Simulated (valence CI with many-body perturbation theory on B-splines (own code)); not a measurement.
**E1 line list for Db⁹²⁺**

Level of theory: configuration interaction combined with many-body perturbation theory (CI+MBPT): three valence electrons over a frozen Dirac-Fock core [Ne], radial functions for each j: 11 s, 11 p, 10 d, 8 f, 5 g, 2 h, with the one-electron correlation potential Σ1, the two-electron term Σ2, the three-electron term Σ3, Breit, model QED; selected CI, second order for the rest, scaled by the run's own slope (own B-spline code, finite nucleus).

No measured spectrum was set against this ion. As an estimate, large intervals hold to a few tenths of a per cent, small ones and those within an open d or f shell to about a per cent.

Lines 151 to 200 of 555 in falling wavelength, among levels below 9111.1 eV, chosen from the strongest by gf and those to the six lowest levels. Wavelengths and rates use the calculated energies. Electric multipoles are in the length gauge with retardation, E1 and E2 with the static RPA response of the core. Weak lines are less certain than strong ones. Lines between different terms over intervals too small for the method are left out, as are lines whose strength nearly cancels. The highest levels of a list are the least certain.

Levels are named by their leading jj configuration (3d3/2^4 stands for four electrons in 3d with j = 3/2), which in mixed levels can hold well under half, so a name can repeat and another be missing. Letters in brackets count levels of one name in rising energy.

```
λ vac (nm)                          Upper                       Lower   A (s⁻¹)  S (a.u.) with core polarisation  S without
     1.581         (3s 3d3/2 3d5/2) J=9/2      (3s 3p3/2 3d3/2) J=7/2  1.81e+12                         3.54e-02   3.57e-02
     1.570             (3s 3d5/2^2) J=9/2      (3s 3p3/2 3d5/2) J=9/2  1.10e+12                         2.10e-02   2.12e-02
     1.555     (3s 3p3/2 3d5/2) J=7/2 [b]          (3s 3p3/2^2) J=5/2  9.53e+11                         1.41e-02   1.43e-02
     1.554      (3p3/2 3d5/2^2) J=7/2 [b]       (3p3/2^2 3d5/2) J=7/2  1.36e+12                         2.01e-02   2.03e-02
     1.532     (3s 3p1/2 3d5/2) J=5/2 [b]  (3s 3p1/2 3p3/2) J=3/2 [a]  4.61e+09                         4.91e-05   4.95e-05
     1.525         (3s 3p1/2 3d5/2) J=3/2  (3s 3p1/2 3p3/2) J=3/2 [a]  1.55e+11                         1.08e-03   1.09e-03
     1.305         (3s 3p1/2 4d5/2) J=3/2          (3p1/2^2 4s) J=1/2  5.22e+12                         2.29e-02   2.30e-02
     1.287             (3s^2 4f5/2) J=5/2      (3s 3p1/2 4p1/2) J=3/2  1.38e+12                         8.69e-03   8.71e-03
     1.283     (3s 3p1/2 4d3/2) J=3/2 [b]  (3s 3p1/2 4p1/2) J=1/2 [b]  7.04e+12                         2.94e-02   2.94e-02
     1.281         (3s 3p1/2 4d3/2) J=1/2  (3s 3p1/2 4p1/2) J=1/2 [b]  1.12e+13                         2.33e-02   2.33e-02
     1.281     (3s 3p1/2 4p3/2) J=3/2 [b]     (3s 3p1/2 4s) J=1/2 [b]  8.05e+12                         3.34e-02   3.35e-02
     1.278         (3s 3p1/2 4p3/2) J=1/2     (3s 3p1/2 4s) J=1/2 [b]  1.24e+13                         2.56e-02   2.57e-02
     1.268         (3s 3p1/2 4p3/2) J=5/2         (3s 3p1/2 4s) J=3/2  1.23e+13                         7.40e-02   7.42e-02
     1.263             (3s^2 4d3/2) J=3/2          (3s^2 4p1/2) J=1/2  1.37e+13                         5.44e-02   5.45e-02
     1.261     (3s 3p1/2 4p3/2) J=3/2 [a]     (3s 3p1/2 4s) J=1/2 [a]  1.46e+13                         5.77e-02   5.79e-02
     1.259             (3s^2 4p3/2) J=3/2             (3s^2 4s) J=1/2  1.54e+13                         6.09e-02   6.10e-02
     1.254     (3s 3p1/2 4p3/2) J=3/2 [b]         (3s 3p1/2 4s) J=3/2  7.10e+12                         2.76e-02   2.77e-02
     1.252     (3s 3p1/2 4d3/2) J=3/2 [a]  (3s 3p1/2 4p1/2) J=1/2 [a]  1.33e+13                         5.17e-02   5.18e-02
     1.246         (3s 3p1/2 4d3/2) J=5/2      (3s 3p1/2 4p1/2) J=3/2  1.24e+13                         7.10e-02   7.12e-02
     1.246     (3s 3p1/2 4d3/2) J=3/2 [b]      (3s 3p1/2 4p1/2) J=3/2  6.64e+12                         2.54e-02   2.54e-02
     1.220             (3s^2 4d5/2) J=5/2         (3s 3p1/2 4s) J=3/2  2.67e+12                         1.44e-02   1.44e-02
    0.6870             (3s^2 3p3/2) J=3/2          (3s 3p1/2^2) J=1/2  3.56e+10                         2.28e-05   2.30e-05
    0.5292  (3p3/2 3d3/2 3d5/2) J=9/2 [a]  (3s 3d3/2 3d5/2) J=7/2 [c]  4.67e+12                         3.42e-03   3.45e-03
    0.5288          (3p3/2^2 3d5/2) J=7/2  (3s 3p3/2 3d5/2) J=5/2 [b]  1.93e+13                         1.13e-02   1.14e-02
    0.5271  (3p3/2 3d3/2 3d5/2) J=7/2 [a]  (3s 3d3/2 3d5/2) J=7/2 [c]  7.19e+12                         4.16e-03   4.20e-03
    0.5255  (3p3/2 3d3/2 3d5/2) J=3/2 [a]  (3s 3d3/2 3d5/2) J=3/2 [b]  1.26e+13                         3.60e-03   3.63e-03
    0.5253  (3p3/2 3d3/2 3d5/2) J=5/2 [b]  (3s 3d3/2 3d5/2) J=3/2 [b]  9.28e+12                         3.98e-03   4.03e-03
    0.5253     (3s 3p1/2 3p3/2) J=3/2 [a]          (3s^2 3p1/2) J=1/2  5.50e+11                         1.57e-04   1.59e-04
    0.5251          (3p3/2^2 3d3/2) J=1/2  (3s 3p3/2 3d3/2) J=1/2 [b]  3.38e+13                         4.83e-03   4.88e-03
    0.5249     (3s 3p3/2 3d3/2) J=5/2 [b]          (3s^2 3d3/2) J=3/2  5.88e+12                         2.52e-03   2.55e-03
    0.5247      (3p3/2 3d5/2^2) J=5/2 [a]          (3s 3d5/2^2) J=3/2  2.12e+13                         9.06e-03   9.15e-03
    0.5236          (3p3/2^2 3d5/2) J=1/2  (3s 3p3/2 3d5/2) J=3/2 [b]  3.28e+13                         4.65e-03   4.70e-03
    0.5234     (3s 3p3/2 3d5/2) J=5/2 [a]          (3s^2 3d5/2) J=5/2  1.13e+13                         4.78e-03   4.83e-03
    0.5227  (3p3/2 3d3/2 3d5/2) J=5/2 [a]  (3s 3d3/2 3d5/2) J=5/2 [b]  2.29e+13                         9.69e-03   9.80e-03
    0.5227      (3p3/2 3d5/2^2) J=5/2 [a]          (3s 3d5/2^2) J=7/2  1.85e+13                         7.83e-03   7.91e-03
    0.5224  (3p3/2 3d3/2 3d5/2) J=5/2 [b]  (3s 3d3/2 3d5/2) J=5/2 [b]  8.68e+12                         3.66e-03   3.70e-03
    0.5222  (3p3/2 3d3/2 3d5/2) J=9/2 [a]  (3s 3d3/2 3d5/2) J=7/2 [b]  2.59e+13                         1.82e-02   1.84e-02
    0.5221          (3p3/2^2 3d3/2) J=7/2  (3s 3p3/2 3d3/2) J=5/2 [c]  1.12e+14                         6.32e-02   6.39e-02
    0.5221      (3p3/2 3d5/2^2) J=7/2 [a]          (3s 3d5/2^2) J=7/2  1.24e+13                         6.96e-03   7.03e-03
    0.5218          (3p3/2^2 3d5/2) J=7/2  (3s 3p3/2 3d5/2) J=7/2 [b]  1.71e+13                         9.60e-03   9.71e-03
    0.5217          (3p3/2^2 3d5/2) J=9/2  (3s 3p3/2 3d5/2) J=7/2 [b]  6.76e+13                         4.74e-02   4.79e-02
    0.5216          (3p1/2 3p3/2^2) J=3/2      (3s 3p1/2 3p3/2) J=1/2  2.68e+13                         7.50e-03   7.57e-03
    0.5215             (3s 3p3/2^2) J=5/2          (3s^2 3p3/2) J=3/2  2.20e+13                         9.23e-03   9.33e-03
    0.5211      (3p3/2^2 3d3/2) J=3/2 [a]  (3s 3p3/2 3d3/2) J=3/2 [b]  1.66e+13                         4.63e-03   4.67e-03
    0.5211          (3p3/2 3d5/2^2) J=9/2          (3s 3d5/2^2) J=7/2  2.39e+13                         1.67e-02   1.69e-02
    0.5208  (3p3/2 3d3/2 3d5/2) J=7/2 [b]  (3s 3d3/2 3d5/2) J=5/2 [b]  4.38e+13                         2.44e-02   2.47e-02
    0.5208     (3p3/2 3d3/2 3d5/2) J=11/2      (3s 3d3/2 3d5/2) J=9/2  9.86e+13                         8.25e-02   8.34e-02
    0.5208          (3p3/2 3d3/2^2) J=7/2          (3s 3d3/2^2) J=5/2  1.14e+14                         6.35e-02   6.42e-02
    0.5207  (3p3/2 3d3/2 3d5/2) J=7/2 [b]  (3s 3d3/2 3d5/2) J=7/2 [c]  3.07e+13                         1.71e-02   1.73e-02
    0.5207          (3p3/2 3d3/2^2) J=5/2          (3s 3d3/2^2) J=5/2  1.12e+13                         4.70e-03   4.75e-03
```

Timing: the calculation behind this took 81 s of wall time on one thread of Intel Xeon Platinum 8559C (Emerald Rapids). The host was shared with other jobs, which can slow a run.
